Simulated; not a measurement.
Program: an electronic-structure code. Geometries: PBE0-D4/def2-TZVP. ΔE: electronic, gas phase. CCSD(T)/CBS adds triple-zeta CCSD(T) − MP2 to the extrapolated MP2 energy (def2 sets, frozen cores). This one scheme is used for every species. Functionals use def2-TZVPP. B3LYP here is the variant with VWN-RPA as its local correlation; programs differ in this. Each species was taken in one conformer, which may not be the lowest.

Consider the redistribution: `N[SiH2]N` + `[SiH3]O[CH2][AlH][Cl]` → `N[SiH](N)O[SiH3]` + `[CH3][AlH][Cl]`.

```tsv
level	ΔE (eV)
B2PLYP	-2.64
PBE0	-2.50
B3LYP	-2.60
HF/def2-TZVPP	-2.83
SCS-MP2/def2-TZVPP	-2.65
SCS-MP2/def2-QZVPP	-2.67
HF/CBS(def2)	-2.85
MP2/CBS(def2)	-2.71
```

(1) What does CCSD(T)/CBS give? (Best estimate.)

Largest T1 diagnostic among the species: 0.011.

Results:

(1) The calculation gave: -2.62 eV. The listed levels differ from it by -0.02, 0.12, 0.02, -0.21, -0.03, -0.05, -0.23, -0.09 eV.

From PBE to PBE0 (25 % exact exchange), in def2-TZVPP and without D4, ΔE moves by −0.11 eV. In def2-TZVPP, CCSD(T) changes the Hartree–Fock value by +0.23 eV (the triples alone add +0.04 eV) and MP2 changes it by +0.15 eV.

CCSD(T)/CBS has its own doubt, a few kJ/mol and more with outer-core shells, so smaller differences from it don't rank the levels.

Wall times of runs on species here (7 to 13 atoms): PBE0-D4/def2-TZVPP single point (4 runs), 1.8 to 3.3 s each on 2 to 4 threads, plus one NVIDIA H100 GPU for one of the runs; PBE0-D4/def2-TZVP vibrational analysis (2 runs), 53 to 58 s each on 2 threads. They ran on AMD EPYC 7R13 or Arm Neoverse V2 (where recorded). Some hosts and some GPUs were shared, and the program was a development build.
